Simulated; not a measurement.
Species: adamantane-like cage (HGe)3(vinylGe)O6 (charge 0, multiplicity 1), formula C$_{2}$H$_{6}$Ge$_{4}$O$_{6}$.

Q: How many basis functions does the program with frozen-core CCSD(T)/def2-SVP // PBE0-D3(BJ)/def2-SVP use, how many core orbitals are frozen, and how many electrons are correlated?

A: 270 basis functions and 44 frozen orbitals, which leaves 106 correlated electrons (filled d shells below the valence shell are correlated). Core time is of the order of hours.
